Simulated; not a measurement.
Reactions of CH5AlOS, SMILES `[OH][AlH][CH2]S`.

Computed with an electronic-structure code on PBE0-D4/def2-TZVP structures; ΔE is electronic, products minus reactants. CBS: MP2 limit from def2 TZ/QZ plus the TZ coupled-cluster correction, frozen cores. This one scheme is used for every species. Functionals use def2-TZVPP. For Se outer-core shells are correlated without core-valence functions, which leaves a few kJ/mol of doubt a bond. Scalar relativity is left out up to krypton. Each species was taken in one conformer, which may not be the lowest. Close contacts that the SMILES don't draw, and that count in the energies: F···Al 2.04 Å in `[OH][AlH][S]BF`.

```csv
reaction,ωB97X-V (kcal/mol),r2SCAN-D4 (kcal/mol),PBE0-D4 (kcal/mol)
`[OH][AlH][CH2]S` + `CN[SiH3]` → `[CH3][AlH][OH]` + `[SiH3]NCS`,-3.0,-3.8,-3.3
`[OH][AlH][CH2]S` + `C=[CH][AlH2]` → `[OH][AlH][AlH2]` + `C=CCS`,8.7,9.8,6.7
`[OH][AlH][CH2]S` + `C=CS` → `C=[C](S)[AlH][OH]` + CH₃SH,-3.8,-4.1,-4.0
`[OH][AlH][CH2]S` + `[F][ZnH]` → `[F][Zn][CH2]S` + `[OH][AlH2]`,6.6,6.9,6.8
`[OH][AlH][CH2]S` + `FCO[SiH2]F` → `[OH][AlH][CH2]O[SiH2]F` + `FCS`,12.9,12.7,12.8
`[OH][AlH][CH2]S` + `O[SiH2]SBF` → `[OH][AlH][S]BF` + `O[SiH2]CS`,-15.5,-16.3,-15.1
`[OH][AlH][CH2]S` + `O[SiH2][SiH2][SeH]` → `[OH][AlH][SiH2]O` + `SC[SiH2][SeH]`,4.7,5.8,5.0
`[OH][AlH][CH2]S` + `BO[SiH3]` → `B[O][AlH][CH2]S` + `O[SiH3]`,-0.2,-0.4,-0.5
`[OH][AlH][CH2]S` + `[F][Zn][CH2]S` → `[OH][AlH][Zn][F]` + `SCCS`,-8.5,-7.6,-9.4
`[OH][AlH][CH2]S` + `[SiH3][SeH]` → `[OH][AlH][SiH2][SeH]` + CH₃SH,-2.0,-2.4,-4.2
```

Give the CCSD(T)/CBS values in the same order. (Best estimate.)

Computed: -3.2, 9.1, -4.2, 5.5, 13.2, -16.8, 4.4, 0.0, -8.0, -1.9 kcal/mol.

Largest T1 diagnostic: 0.018, for `[F][ZnH]`.

Wall times of runs on species here (3 to 12 atoms): PBE0-D4/def2-TZVPP single point (29 runs), 0.35 to 5.5 s each on 2 to 4 threads, plus one NVIDIA H100 GPU for one of the runs; PBE0-D4/def2-TZVP vibrational analysis (23 runs), 7.5 s to 3.1 min each on 2 to 4 threads. They ran on various AMD EPYC, Arm Neoverse and Intel Xeon processors (where recorded). Some hosts and some GPUs were shared with other jobs. The program was a development build.
